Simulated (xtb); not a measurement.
The xtb input:
```
$ xtb coord --gfn 2 --uhf 1 --json

# file coord
$coord
      6.3287000668       0.5864344375      -1.2384893312  c
      3.8934152446       2.0242114701      -1.2760671210  c
      1.6461145190       1.2779940558      -0.5780758198  n
      0.9499141302      -0.6485334080       0.7958950070  c
      2.5540431299      -2.1613017840       2.5955436510  c
     -1.5414476534      -1.3840203148       0.6685665458  n
     -3.4067631464       0.0704949859      -0.7023715163  c
     -4.3598486716       2.3082267997       0.8643044156  c
     -5.5733123030      -1.6710270242      -1.4683299734  c
      7.4361679961       1.0537511036      -2.9103590031  h
      5.9937861356      -1.4415094306      -1.2100228559  h
      7.4710100105       1.0840555643       0.4121137409  h
      3.9409645144       3.8991513192      -2.0891158712  h
      1.4852402632      -2.6118281202       4.2983315667  h
      3.1544041875      -3.9384478527       1.7379149764  h
      4.2216822720      -1.0917386616       3.1308264526  h
     -2.2117330752      -2.3257263439       2.1879298771  h
     -2.4472869831       0.7948775218      -2.3837847398  h
     -5.7061621283       3.4176883145      -0.2181824115  h
     -5.2811096404       1.6469854938       2.5814515475  h
     -2.7734239868       3.5073462949       1.3761434827  h
     -6.5408538552      -2.3895245183       0.1991914199  h
     -4.8598150809      -3.2646493167      -2.5501302252  h
     -6.9324287865      -0.6492805868      -2.6186542834  h
$end
```

Question: What is the computed partial charges in atom order (GFN2-xTB (xtb 6.7.1))?

Answer: C1 -0.10, C2 0.01, N3 -0.25, C4 0.12, C5 -0.12, N6 -0.18, C7 0.05, C8 -0.12, C9 -0.12, H10 0.03, H11 0.04, H12 0.03, H13 0.01, H14 0.03, H15 0.04, H16 0.05, H17 0.15, H18 0.06, H19 0.04, H20 0.03, H21 0.05, H22 0.04, H23 0.05, H24 0.04

Question: Predict the total energy from GFN2-xTB.

Answer: -28.4354 Eh

Question: Give the dipole moment at the level GFN2-xTB.

Answer: 2.31 D
